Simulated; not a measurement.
GaMe2(PH2) (C2H8GaP). The state is a singlet with charge 0. Geometry PBE0-D4/def2-SVP.

```xyz
12

Ga   -0.030   -0.144    0.042
C    -1.574    1.078   -0.062
H    -1.718    1.616    0.888
H    -2.492    0.492   -0.240
H    -1.475    1.814   -0.874
C     1.339   -0.226   -1.374
H     1.802    0.765   -1.509
H     0.863   -0.490   -2.333
H     2.133   -0.957   -1.167
P     0.047   -1.674    1.795
H     1.449   -1.531    2.029
H    -0.344   -0.744    2.805
```

The 6-31G sets use Cartesian d functions. B3LYP takes the VWN-RPA correlation.

Q: Estimate the orbital energies around the gap (eV) with HF/STO-3G, B3LYP-D4/6-31G, PBE0-D4/def2-SVP, PBE0-D4/def2-TZVP, r2SCAN0-D4/def2-TZVP.

A: 
| orbital | HF/STO-3G | B3LYP-D4/6-31G | PBE0-D4/def2-SVP | PBE0-D4/def2-TZVP | r2SCAN0-D4/def2-TZVP |
| --- | --- | --- | --- | --- | --- |
| HOMO−13 | -13.71 | -20.89 | -22.85 | -22.78 | -23.25 |
| HOMO−12 | -13.56 | -20.87 | -22.81 | -22.74 | -23.21 |
| HOMO−11 | -13.44 | -18.61 | -18.91 | -19.13 | -19.70 |
| HOMO−10 | -13.35 | -18.26 | -18.54 | -18.77 | -19.34 |
| HOMO−9 | -12.86 | -17.23 | -17.17 | -17.21 | -17.62 |
| HOMO−8 | -12.10 | -11.05 | -11.29 | -11.34 | -11.55 |
| HOMO−7 | -9.51 | -10.92 | -11.15 | -11.21 | -11.46 |
| HOMO−6 | -9.44 | -10.84 | -11.06 | -11.12 | -11.37 |
| HOMO−5 | -7.75 | -10.78 | -10.97 | -11.03 | -11.28 |
| HOMO−4 | -7.74 | -10.63 | -10.86 | -10.92 | -11.17 |
| HOMO−3 | -7.25 | -10.40 | -10.47 | -10.52 | -10.77 |
| HOMO−2 | -7.13 | -8.13 | -8.39 | -8.45 | -8.64 |
| HOMO−1 | -6.67 | -7.45 | -7.77 | -7.80 | -7.97 |
| HOMO | -6.25 | -6.41 | -6.72 | -6.79 | -6.95 |
| LUMO | 5.24 | -1.01 | -0.84 | -0.92 | -0.79 |
| LUMO+1 | 10.07 | 0.21 | 0.73 | 0.39 | 0.71 |
| LUMO+2 | 12.56 | 1.13 | 1.13 | 0.70 | 0.86 |
| LUMO+3 | 13.50 | 1.29 | 1.81 | 1.30 | 1.54 |
| LUMO+4 | 15.28 | 1.73 | 2.30 | 1.68 | 2.09 |
| LUMO+5 | 16.05 | 1.84 | 2.35 | 1.72 | 2.17 |

Run times: 5 timed runs behind this (inputs of 12 atoms) took 0.2 to 4.4 s of wall time each (median 1.4 s), on 4 threads of Arm Neoverse V2. Of these: B3LYP-D4/6-31G single point, 1.1 s; PBE0-D4/def2-SVP single point, 1.4 s; PBE0-D4/def2-TZVP single point, 2.6 s; r2SCAN0-D4/def2-TZVP single point, 4.4 s. Launch command: `dft run in.yaml --threads 4 --pin off --events-out ev --progress --plain --max-ram 3916MiB`. Each time covers all that its run computed. The hosts were shared with other jobs. The program was a development build.
